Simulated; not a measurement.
Reactions of AlBr₂F, SMILES `[F][Al]([Br])[Br]`.

Calculated with an electronic-structure code (gas phase, PBE0-D4/def2-TZVP geometries, no zero-point term in ΔE). CCSD(T)/CBS is the MP2 limit (def2-TZVPP, def2-QZVPP) plus CCSD(T) − MP2 in def2-TZVPP, frozen cores. This one scheme is used for every species. Double bonds are as drawn, so ΔE can hold a change between cis and trans. DFT in def2-TZVPP. B3LYP here is the variant with VWN-RPA as its local correlation; programs differ in this. For Br, Ga outer-core shells are correlated without core-valence functions, which leaves a few kJ/mol of doubt a bond. Scalar relativity is left out up to krypton. One conformer a species, not always the lowest.

```
                                                                               reaction  B3LYP-D4 (kJ/mol)  ωB97M-V (kJ/mol)  MP2/CBS(def2) (kJ/mol)
         `[F][Al]([Br])[Br]` + `O[SiH](F)[SiH3]` → `[F][AlH][Br]` + `O[SiH](F)[SiH2]Br`                 57                56                      59
        `[F][Al]([Br])[Br]` + `CC/C=C/[SiH3]` → `C[CH2][Al]([F])[Br]` + `[SiH3]/C=C/Br`                169               172                     179
                              `[F][Al]([Br])[Br]` + CH₃NH₂ → `C[NH][Al]([F])[Br]` + HBr                 56                59                      64
                                 `[F][Al]([Br])[Br]` + H₂S → `[SH][Al]([Br])[Br]` + H–F                 65                63                      55
`[F][Al]([Br])[Br]` + `[NH2][Al]([F])[Cl]` → `[F][Al]([Cl])[Br]` + `[NH2][Al]([F])[Br]`                  1                 0                       1
      `[F][Al]([Br])[Br]` + `C[BH][GaH][CH3]` → `[Br][AlH][Br]` + `C[BH][Ga]([CH3])[F]`                 58                59                      65
                          `[F][Al]([Br])[Br]` + `C=CBr` → `[Br][Al]([Br])[Br]` + `C=CF`                 37                34                      49
`[F][Al]([Br])[Br]` + `[OH][Al]([SH])[SH]` → `[OH][Al]([Br])[Br]` + `[F][Al]([SH])[SH]`                 -8                -8                      -7
              `[F][Al]([Br])[Br]` + `NC1=C(F)C1` → `[NH2][Al]([F])[Br]` + `FC1=C(Br)C1`                 72                74                      69
               `[F][Al]([Br])[Br]` + `OC[SiH2]Br` → `[OH][Al]([F])[Br]` + `BrC[SiH2]Br`                -30               -28                     -40
```

Q: Give the CCSD(T)/CBS values in the same order. (Best estimate.)

A: The calculation gave: 60, 178, 62, 59, 1, 63, 43, -7, 70, -34 kJ/mol.

Largest T1 diagnostic: 0.013, for `C[BH][Ga]([CH3])[F]`.

Wall-clock times of runs on species here (2 to 15 atoms): PBE0-D4/def2-TZVPP single point (30 runs), 0.15 to 4.5 s each on 2 to 4 threads; CCSD(T)/def2-QZVPP single point (4 runs), 0.75 to 8 s each on 2 threads, plus one NVIDIA H100 GPU for one of the runs; B97M-V/def2-TZVPP single point (24 runs), 0.45 to 21 s each on 2 to 4 threads; MP2/def2-QZVPP single point (26 runs), 2.8 to 49 s each on 2 to 4 threads; PBE0-D4/def2-TZVP relaxation (30 runs), 0.6 s to 7.6 min each on 2 to 4 threads; CCSD(T)/def2-TZVPP single point (30 runs), 0.25 s to 20 min each on 2 to 4 threads, plus one NVIDIA H100 GPU for one of the runs. They ran on various AMD EPYC, Arm Neoverse and Intel Xeon processors (where recorded). Some hosts and some GPUs were shared, so the times are rough. The program was a development build.
